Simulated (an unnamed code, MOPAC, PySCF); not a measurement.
adamantane-like cage (HSi)3(ethylSi)O6, neutral singlet in the gas phase. 

Z-matrix (Å, degrees):
```
Si
O 1 1.6824
Si 2 1.6737 1 117.52
O 3 1.6769 2 105.59 1 -55.68
O 3 1.6769 2 105.60 1 55.68
Si 5 1.6772 3 116.86 2 -55.62
O 6 1.6726 5 105.55 3 55.54
O 6 1.6770 7 105.60 1 55.80
Si 8 1.6770 6 116.80 7 -55.48
O 9 1.6726 8 105.59 6 55.48
H 3 1.4645 2 113.27 1 -180.00
H 9 1.4646 10 113.38 1 179.85
H 6 1.4646 7 113.39 1 -179.85
C 1 1.8407 2 114.84 3 180.00
H 14 1.1037 1 107.53 2 57.07
H 14 1.1037 15 106.26 1 114.91
C 14 1.5368 15 111.18 16 121.09
H 17 1.1009 14 111.28 15 -59.07
H 17 1.1012 18 107.81 14 122.12
H 17 1.1012 18 107.81 19 115.77
```
Charge 0, spin multiplicity 1.

All levels are single points at this geometry (B3LYP-D3(BJ)/def2-SVP); Pople sets use spherical d functions. Orbital energies aren't observables, and empty levels follow the basis.

PM3 in MOPAC gives gap (eV) = 10.26.

Problem. Estimate the gap (eV) from each of these levels: B3LYP-D3(BJ)/def2-SVP in the unnamed code; CAM-B3LYP-D3(BJ)/def2-SVP in the unnamed code; PBE-D3(BJ)/def2-SVP in the unnamed code; B3LYP/6-31G* in PySCF; PBE/6-31G* in PySCF; HF/6-31G* in PySCF; AM1 in MOPAC; PM6 in MOPAC; PM7 in MOPAC.

Solution. 
| level | gap (eV) |
|---|---|
| B3LYP-D3(BJ)/def2-SVP in the unnamed code | 9.62 |
| CAM-B3LYP-D3(BJ)/def2-SVP in the unnamed code | 12.55 |
| PBE-D3(BJ)/def2-SVP in the unnamed code | 7.43 |
| B3LYP/6-31G* in PySCF | 9.49 |
| PBE/6-31G* in PySCF | 7.30 |
| HF/6-31G* in PySCF | 16.96 |
| AM1 in MOPAC | 11.49 |
| PM6 in MOPAC | 10.29 |
| PM7 in MOPAC | 10.24 |
